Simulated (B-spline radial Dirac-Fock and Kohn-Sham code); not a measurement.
## Elastic scattering of 65.1 eV electrons by the free polonium atom

Level of theory: relativistic (Dirac) partial waves in the static field of the Dirac-Fock atom with Furness-McCarthy exchange, without polarisation or absorption potentials; a radial B-spline solver. Below a few hundred eV the neglected polarisation potential matters, most of all at small angles.

```tsv
θ (°)	dσ/dΩ (Å²/sr)	Sherman function
0	10.4	0.000
10	6.98	-0.017
20	2.51	-0.046
30	1.21	-0.014
40	1.04	0.086
50	0.757	0.187
60	0.472	0.262
70	0.312	0.178
80	0.244	-0.099
90	0.272	-0.291
100	0.422	-0.216
110	0.597	-0.110
120	0.599	-0.043
130	0.354	0.009
140	0.0744	0.119
150	0.113	-0.017
160	0.597	-0.022
170	1.23	-0.010
180	1.52	0.000
```

Task: What integrated cross sections go with this distribution?

Result: The total elastic cross section is 8.35 Å², the first transport cross section 5.38 Å² and the second, weighted with (3/2) sin²θ, 5.74 Å². The mean deflection is ⟨1 − cos θ⟩ = 0.644, and 32 % of the collisions scatter beyond 90°.

On this grid of angles the cross section has minima near 80°, 140°, from interference among the few low partial waves with large phase shifts.

Phase shifts modulo π (rad) for κ = −1 to −5: -0.822, -0.259, -0.153, -1.126, 0.706.

Values without a named source are computed, but for edge energies of neutral atoms, which are taken from tables.
